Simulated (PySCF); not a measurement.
PySCF input (M06-L/def2-TZVPD):

```python
from pyscf import gto, scf, dft

mol = gto.M(
    atom='''
    O     0.84597041   -0.68243539   -0.03783429
    N     0.21645173    0.40634314   -0.02885563
    O    -1.03536567    0.32688515    0.06308297
    ''',
    basis='def2-tzvpd',
    charge=-1,
    spin=0,
    verbose=4,
)

mf = dft.RKS(mol, xc='m06l').density_fit(auxbasis='def2-universal-jkfit')
mf.grids.level = 4
mf.conv_tol = 1e-9
mf.max_cycle = 100
mf.max_memory = 1500
mf.kernel()
if not mf.converged:
    mf = mf.newton()
    mf.kernel(mf.make_rdm1())
mf.analyze()
```

Output:

```
PySCF version 2.14.0

[INPUT] verbose = 4
[INPUT] num. atoms = 3
[INPUT] num. electrons = 24
[INPUT] charge = -1
[INPUT] spin (= nelec alpha-beta = 2S) = 0
[INPUT] symmetry False subgroup None
[INPUT] Mole.unit = angstrom
[INPUT] Symbol           X                Y                Z      unit          X                Y                Z       unit  Magmom
[INPUT]  1 O      0.845970410000  -0.682435390000  -0.037834290000 AA    1.598652384386  -1.289615984811  -0.071496446217 Bohr   0.0
[INPUT]  2 N      0.216451730000   0.406343140000  -0.028855630000 AA    0.409034488888   0.767877247196  -0.054529237852 Bohr   0.0
[INPUT]  3 O     -1.035365670000   0.326885150000   0.063082970000 AA   -1.956557555077   0.617723407687   0.119209536424 Bohr   0.0

nuclear repulsion = 62.9692941147102
number of shells = 41
number of NR pGTOs = 162
number of NR cGTOs = 117
basis = def2-tzvpd
ecp = {}

******** <class 'pyscf.df.df_jk.DFRKS'> ********
method = DFRKS
initial guess = minao
damping factor = 0
level_shift factor = 0
DIIS = <class 'pyscf.scf.diis.CDIIS'>
diis_start_cycle = 1
diis_space = 8
diis_damp = 0
SCF conv_tol = 1e-09
SCF conv_tol_grad = None
SCF max_cycles = 100
direct_scf = False
XC library pyscf.dft.libxc version 7.1.2
    S. Lehtola, C. Steigemann, M. J. T. Oliveira, and M. A. L. Marques,  SoftwareX 7, 1–5 (2018)
XC functionals = m06l
    Y. Zhao and D. G. Truhlar,  J. Chem. Phys. 125, 194101 (2006)
    Y. Zhao and D. G. Truhlar,  J. Chem. Phys. 125, 194101 (2006)
    Y. Zhao and D. G. Truhlar,  Theor. Chem. Acc. 120, 215 (2008)
radial grids:
    Treutler-Ahlrichs [JCP 102, 346 (1995); DOI:10.1063/1.469408] (M4) radial grids

becke partition: Becke, JCP 88, 2547 (1988); DOI:10.1063/1.454033
pruning grids: <function nwchem_prune>
grids dens level: 4
symmetrized grids: False
atomic radii adjust function: <function treutler_atomic_radii_adjust>
small_rho_cutoff = 0
Set gradient conv threshold to 3.16228e-05
Initial guess from minao.
tot grids = 84400
init E= -205.491186050386
  HOMO = -0.268397087443034  LUMO = -0.118108821764523  gap/eV = 4.08955
cycle= 1 E= -205.001250862814  delta_E= 0.49  |g|= 1.06  |ddm|= 1.79
  HOMO = 0.180979531595772  LUMO = 0.220684966607833  gap/eV = 1.08044
cycle= 2 E= -203.637776387959  delta_E= 1.36  |g|= 2.68  |ddm|= 33.3
  HOMO = 0.0126077590287608  LUMO = 0.129077473075327  gap/eV = 3.16930
cycle= 3 E= -205.201168832379  delta_E= -1.56  |g|= 0.164  |ddm|= 32.9
  HOMO = 0.0655740750627589  LUMO = 0.186892480568723  gap/eV = 3.30124
cycle= 4 E= -205.205884911155  delta_E= -0.00472  |g|= 0.121  |ddm|= 0.616
  HOMO = 0.0510414928293288  LUMO = 0.16986367838471  gap/eV = 3.23332
cycle= 5 E= -205.208314976454  delta_E= -0.00243  |g|= 0.0322  |ddm|= 0.465
  HOMO = 0.0565604156697071  LUMO = 0.176004131406836  gap/eV = 3.25023
cycle= 6 E= -205.208556387696  delta_E= -0.000241  |g|= 0.0141  |ddm|= 0.227
  HOMO = 0.0531105050972357  LUMO = 0.172732530698975  gap/eV = 3.25508
cycle= 7 E= -205.208596292915  delta_E= -3.99e-05  |g|= 0.00268  |ddm|= 0.104
  HOMO = 0.0525876123457916  LUMO = 0.172244988514887  gap/eV = 3.25604
cycle= 8 E= -205.208592966848  delta_E= 3.33e-06  |g|= 0.00495  |ddm|= 0.0203
  HOMO = 0.0524572918848143  LUMO = 0.17212663314347  gap/eV = 3.25637
cycle= 9 E= -205.208597850694  delta_E= -4.88e-06  |g|= 0.000336  |ddm|= 0.00597
  HOMO = 0.0524483066055512  LUMO = 0.172123716042091  gap/eV = 3.25653
cycle= 10 E= -205.208597881784  delta_E= -3.11e-08  |g|= 6.4e-05  |ddm|= 0.00229
  HOMO = 0.0524433684352617  LUMO = 0.172121133611958  gap/eV = 3.25660
cycle= 11 E= -205.208597884337  delta_E= -2.55e-09  |g|= 2.45e-05  |ddm|= 0.00149
  HOMO = 0.052437053283724  LUMO = 0.172116622670663  gap/eV = 3.25665
cycle= 12 E= -205.208597884604  delta_E= -2.67e-10  |g|= 2.92e-06  |ddm|= 0.00057
  HOMO = 0.0524380798361953  LUMO = 0.172117526473531  gap/eV = 3.25664
Extra cycle  E= -205.208597884605  delta_E= -1.02e-12  |g|= 3.8e-06  |ddm|= 6.04e-05
converged SCF energy = -205.208597884605
**** SCF Summaries ****
Total Energy =                        -205.208597884604870
Nuclear Repulsion Energy =              62.969294114710216
One-electron Energy =                 -412.815742403645231
Two-electron Energy =                  144.637850404330123
Two-electron Coulomb Energy =          168.832276409807321
DFT Exchange-Correlation Energy =      -24.194426005477194
HOMO-LUMO gap [eV] =                     3.256643621108524
**** MO energy ****
MO #1   energy= -18.7249804423127  occ= 2
MO #2   energy= -18.7249775136534  occ= 2
MO #3   energy= -14.0586548724195  occ= 2
MO #4   energy= -0.876330779218478 occ= 2
MO #5   energy= -0.71477014126782  occ= 2
MO #6   energy= -0.334053367865351 occ= 2
MO #7   energy= -0.19705948385226  occ= 2
MO #8   energy= -0.183539403289886 occ= 2
MO #9   energy= -0.17141970547444  occ= 2
MO #10  energy= -0.0225294532526993 occ= 2
MO #11  energy= 0.0118585679274048 occ= 2
MO #12  energy= 0.0524380798361953 occ= 2
MO #13  energy= 0.172117526473531  occ= 0
MO #14  energy= 0.193189792741505  occ= 0
MO #15  energy= 0.201835223943823  occ= 0
MO #16  energy= 0.242303043844725  occ= 0
MO #17  energy= 0.242725096475055  occ= 0
MO #18  energy= 0.261195046215262  occ= 0
MO #19  energy= 0.265301449990255  occ= 0
MO #20  energy= 0.291338827084009  occ= 0
MO #21  energy= 0.371313751961502  occ= 0
MO #22  energy= 0.39717195211007   occ= 0
MO #23  energy= 0.485254380522017  occ= 0
MO #24  energy= 0.515192320218604  occ= 0
MO #25  energy= 0.528810629544255  occ= 0
MO #26  energy= 0.559338424997373  occ= 0
MO #27  energy= 0.589616910646034  occ= 0
MO #28  energy= 0.590345218808904  occ= 0
MO #29  energy= 0.602818540826325  occ= 0
MO #30  energy= 0.618649259325902  occ= 0
MO #31  energy= 0.624185365576917  occ= 0
MO #32  energy= 0.637849518376023  occ= 0
MO #33  energy= 0.651165002329733  occ= 0
MO #34  energy= 0.655183230254246  occ= 0
MO #35  energy= 0.666196238116534  occ= 0
MO #36  energy= 0.673259116669529  occ= 0
MO #37  energy= 0.731654213064402  occ= 0
MO #38  energy= 0.733273265179596  occ= 0
MO #39  energy= 0.734864918863809  occ= 0
MO #40  energy= 0.774255434171524  occ= 0
MO #41  energy= 0.785170423578696  occ= 0
MO #42  energy= 0.85495886343705   occ= 0
MO #43  energy= 0.896207169382586  occ= 0
MO #44  energy= 1.0422055266962    occ= 0
MO #45  energy= 1.06327230574496   occ= 0
MO #46  energy= 1.0797661946441    occ= 0
MO #47  energy= 1.10257300088853   occ= 0
MO #48  energy= 1.14876201113556   occ= 0
MO #49  energy= 1.17653436834772   occ= 0
MO #50  energy= 1.34553290418636   occ= 0
MO #51  energy= 1.44356121583391   occ= 0
MO #52  energy= 1.48362633223654   occ= 0
MO #53  energy= 1.51296122925588   occ= 0
MO #54  energy= 1.55487189114889   occ= 0
MO #55  energy= 1.70842956421149   occ= 0
MO #56  energy= 1.80202418840943   occ= 0
MO #57  energy= 1.9866696692451    occ= 0
MO #58  energy= 1.99320778393239   occ= 0
MO #59  energy= 2.09866762216477   occ= 0
MO #60  energy= 2.10340843830602   occ= 0
MO #61  energy= 2.17565085781867   occ= 0
MO #62  energy= 2.2208852023445    occ= 0
MO #63  energy= 2.37402746233754   occ= 0
MO #64  energy= 2.43421931279346   occ= 0
MO #65  energy= 2.51141047313651   occ= 0
MO #66  energy= 2.54228585345009   occ= 0
MO #67  energy= 2.57200759080733   occ= 0
MO #68  energy= 2.70745733267947   occ= 0
MO #69  energy= 2.91459069146065   occ= 0
MO #70  energy= 3.16344961349565   occ= 0
MO #71  energy= 3.2678875909091    occ= 0
MO #72  energy= 3.26900731457784   occ= 0
MO #73  energy= 3.27759625964871   occ= 0
MO #74  energy= 3.5002008380365    occ= 0
MO #75  energy= 3.57251478148878   occ= 0
MO #76  energy= 3.59620391020387   occ= 0
MO #77  energy= 3.99314421246816   occ= 0
MO #78  energy= 4.11004951571663   occ= 0
MO #79  energy= 4.16054690037138   occ= 0
MO #80  energy= 4.20372801678756   occ= 0
MO #81  energy= 4.345143370603     occ= 0
MO #82  energy= 4.44813485284706   occ= 0
MO #83  energy= 4.51775512214153   occ= 0
MO #84  energy= 4.94165646785476   occ= 0
MO #85  energy= 4.97463918332572   occ= 0
MO #86  energy= 4.97621675171292   occ= 0
MO #87  energy= 5.06422557075244   occ= 0
MO #88  energy= 5.11150875957709   occ= 0
MO #89  energy= 5.49520549837219   occ= 0
MO #90  energy= 5.52475798764614   occ= 0
MO #91  energy= 5.5312413107538    occ= 0
MO #92  energy= 5.53630527770011   occ= 0
MO #93  energy= 5.54118820175544   occ= 0
MO #94  energy= 5.58239910819637   occ= 0
MO #95  energy= 5.61015711352144   occ= 0
MO #96  energy= 5.78596276921279   occ= 0
MO #97  energy= 5.92673046386087   occ= 0
MO #98  energy= 6.00744962160186   occ= 0
MO #99  energy= 6.34048261845813   occ= 0
MO #100 energy= 6.60168693954436   occ= 0
MO #101 energy= 6.67413051294857   occ= 0
MO #102 energy= 6.77932648692715   occ= 0
MO #103 energy= 6.79171471212512   occ= 0
MO #104 energy= 6.8148762326021    occ= 0
MO #105 energy= 6.81953387034736   occ= 0
MO #106 energy= 6.98065707391358   occ= 0
MO #107 energy= 7.25416749149316   occ= 0
MO #108 energy= 7.2712298634418    occ= 0
MO #109 energy= 7.27653331768769   occ= 0
MO #110 energy= 7.43393372415646   occ= 0
MO #111 energy= 7.48065965471996   occ= 0
MO #112 energy= 7.58234876068946   occ= 0
MO #113 energy= 7.90850093873596   occ= 0
MO #114 energy= 8.11870342226287   occ= 0
MO #115 energy= 32.4028594581372   occ= 0
MO #116 energy= 44.5204678241237   occ= 0
MO #117 energy= 44.5523825002356   occ= 0
 ** Mulliken pop on meta-lowdin orthogonal AOs  **
 ** Mulliken pop  **
pop of  0 O 1s            1.99997
pop of  0 O 2s            1.79272
pop of  0 O 3s            0.01730
pop of  0 O 4s            0.00553
pop of  0 O 5s            0.00428
pop of  0 O 6s            0.00157
pop of  0 O 2px           1.75441
pop of  0 O 2py           1.44360
pop of  0 O 2pz           1.50835
pop of  0 O 3px           0.01273
pop of  0 O 3py           0.00259
pop of  0 O 3pz           0.00359
pop of  0 O 4px           0.00051
pop of  0 O 4py           0.00149
pop of  0 O 4pz           0.00025
pop of  0 O 5px           0.00025
pop of  0 O 5py           0.00118
pop of  0 O 5pz           0.00012
pop of  0 O 3dxy          0.00503
pop of  0 O 3dyz          0.00167
pop of  0 O 3dz^2         0.00163
pop of  0 O 3dxz          0.00053
pop of  0 O 3dx2-y2       0.00208
pop of  0 O 4dxy          0.00086
pop of  0 O 4dyz          0.00001
pop of  0 O 4dz^2         0.00025
pop of  0 O 4dxz          0.00013
pop of  0 O 4dx2-y2       0.00082
pop of  0 O 5dxy          0.00044
pop of  0 O 5dyz          0.00035
pop of  0 O 5dz^2         0.00015
pop of  0 O 5dxz          0.00043
pop of  0 O 5dx2-y2       0.00223
pop of  0 O 4f-3          0.00025
pop of  0 O 4f-2          0.00012
pop of  0 O 4f-1          0.00015
pop of  0 O 4f+0          0.00007
pop of  0 O 4f+1          0.00005
pop of  0 O 4f+2          0.00005
pop of  0 O 4f+3          0.00048
pop of  1 N 1s            1.99995
pop of  1 N 2s            1.51562
pop of  1 N 3s            0.03968
pop of  1 N 4s            0.00350
pop of  1 N 5s            0.00104
pop of  1 N 6s            0.00021
pop of  1 N 2px           1.00208
pop of  1 N 2py           1.28155
pop of  1 N 2pz           0.96503
pop of  1 N 3px           0.01024
pop of  1 N 3py           0.00524
pop of  1 N 3pz           0.00040
pop of  1 N 4px           0.00027
pop of  1 N 4py           0.00021
pop of  1 N 4pz           0.00011
pop of  1 N 3dxy          0.00707
pop of  1 N 3dyz          0.00297
pop of  1 N 3dz^2         0.00355
pop of  1 N 3dxz          0.00511
pop of  1 N 3dx2-y2       0.00644
pop of  1 N 4dxy          0.00224
pop of  1 N 4dyz          0.00012
pop of  1 N 4dz^2         0.00014
pop of  1 N 4dxz          0.00033
pop of  1 N 4dx2-y2       0.00107
pop of  1 N 5dxy          0.00380
pop of  1 N 5dyz          0.00033
pop of  1 N 5dz^2         0.00005
pop of  1 N 5dxz          0.00052
pop of  1 N 5dx2-y2       0.00210
pop of  1 N 4f-3          0.00026
pop of  1 N 4f-2          0.00009
pop of  1 N 4f-1          0.00030
pop of  1 N 4f+0          0.00030
pop of  1 N 4f+1          0.00030
pop of  1 N 4f+2          0.00009
pop of  1 N 4f+3          0.00127
pop of  2 O 1s            1.99997
pop of  2 O 2s            1.79272
pop of  2 O 3s            0.01730
pop of  2 O 4s            0.00553
pop of  2 O 5s            0.00428
pop of  2 O 6s            0.00157
pop of  2 O 2px           1.29110
pop of  2 O 2py           1.91022
pop of  2 O 2pz           1.50504
pop of  2 O 3px           0.00433
pop of  2 O 3py           0.01105
pop of  2 O 3pz           0.00353
pop of  2 O 4px           0.00180
pop of  2 O 4py           0.00019
pop of  2 O 4pz           0.00025
pop of  2 O 5px           0.00131
pop of  2 O 5py           0.00011
pop of  2 O 5pz           0.00012
pop of  2 O 3dxy          0.00132
pop of  2 O 3dyz          0.00011
pop of  2 O 3dz^2         0.00161
pop of  2 O 3dxz          0.00216
pop of  2 O 3dx2-y2       0.00574
pop of  2 O 4dxy          0.00091
pop of  2 O 4dyz          0.00010
pop of  2 O 4dz^2         0.00025
pop of  2 O 4dxz          0.00005
pop of  2 O 4dx2-y2       0.00077
pop of  2 O 5dxy          0.00254
pop of  2 O 5dyz          0.00008
pop of  2 O 5dz^2         0.00015
pop of  2 O 5dxz          0.00070
pop of  2 O 5dx2-y2       0.00013
pop of  2 O 4f-3          0.00026
pop of  2 O 4f-2          0.00001
pop of  2 O 4f-1          0.00001
pop of  2 O 4f+0          0.00007
pop of  2 O 4f+1          0.00020
pop of  2 O 4f+2          0.00017
pop of  2 O 4f+3          0.00046
 ** Mulliken atomic charges  **
charge of    0O =     -0.56823
charge of    1N =      0.13646
charge of    2O =     -0.56823

WARN: System has nonzero charge -1; the dipole moment is origin-dependent.
Location of origin: [0. 0. 0.]

Dipole moment(X, Y, Z, Debye):  0.15738,  0.29531, -0.02097
```
